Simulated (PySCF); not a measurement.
# Finite-field polarisability of As⁺ (arsenic, charge +1)

[Ar] 3d10 4s2 4p2, high-spin 3P determinant. Calculation: PySCF 2.14, in aug-cc-pVQZ-PP with ECP10MDF; a scalar-relativistic core potential. Frozen: 3s2 3p6 3d10. Energy changes in a uniform field (μhartree):

```json
{"axis": "x", "F (au)": "0.0036", "HF": "-102.671", "MP2": "-101.375", "CCSD": "-101.007", "CCSD(T)": "-101.059"}
{"axis": "x", "F (au)": "0.0072", "HF": "-410.758", "MP2": "-405.585", "CCSD": "-404.098", "CCSD(T)": "-404.307"}
{"axis": "y", "F (au)": "0.0034", "HF": "-100.578", "MP2": "-99.388", "CCSD": "-99.140", "CCSD(T)": "-99.199"}
{"axis": "y", "F (au)": "0.0068", "HF": "-402.503", "MP2": "-397.746", "CCSD": "-396.748", "CCSD(T)": "-396.986"}
```

By symmetry the remaining axis equals y.

(1) Derive α along x at CCSD(T) from the two fields.

(2) And the mean polarisability at each level?

## Answers

(1) With ΔE = −αF²/2 − γF⁴/24, α = −(16 ΔE(F) − ΔE(2F))/(6F²) = 15.59 bohr³.

(2) The components xx, yy, zz at CCSD(T) are 15.59, 17.16, 17.16, the third axis being equal by symmetry to one of the two computed. Means: HF 16.88, MP2 16.68, CCSD 16.63, CCSD(T) 16.64 bohr³.
